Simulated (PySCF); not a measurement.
C5H5Ga, neutral, multiplicity 1. Atoms are numbered in the order given.

```xyz
11

Ga     0.0000     0.0000    -1.1223
C     -0.7113     0.9791     0.9931
C      0.7113     0.9791     0.9931
C      1.1510    -0.3740     0.9931
C      0.0000    -1.2102     0.9931
C     -1.1510    -0.3740     0.9931
H     -1.3516     1.8604     0.9993
H      1.3516     1.8604     0.9993
H      2.1870    -0.7106     0.9993
H      0.0000    -2.2995     0.9993
H     -2.1870    -0.7106     0.9993
```

Coordinates come from a TPSSh-D3(BJ)/def2-SVP optimisation. The isomer is the one that the SMILES or the coordinates give; other isomers of the formula were not compared.

The numbers are results of B3LYP/pcSseg-1 run with PySCF, not measurements.

GIAO shieldings, no solvent; atoms alike by connectivity are averaged. δ = σ(ref) − σ: ¹³C against TMS (σ = 181.3 ppm); ¹H against TMS (σ = 31.68 ppm), references at their B3LYP-D3(BJ)/def2-TZVP geometries, non-relativistic.

Computed chemical shifts:
| nucleus | atoms | count | δ (ppm) |
|---|---|---|---|
| ¹³C | C2, C3, C4, C5, C6 | 5 | 114.8 |
| ¹H | H7, H8, H9, H10, H11 | 5 | 6.36 |
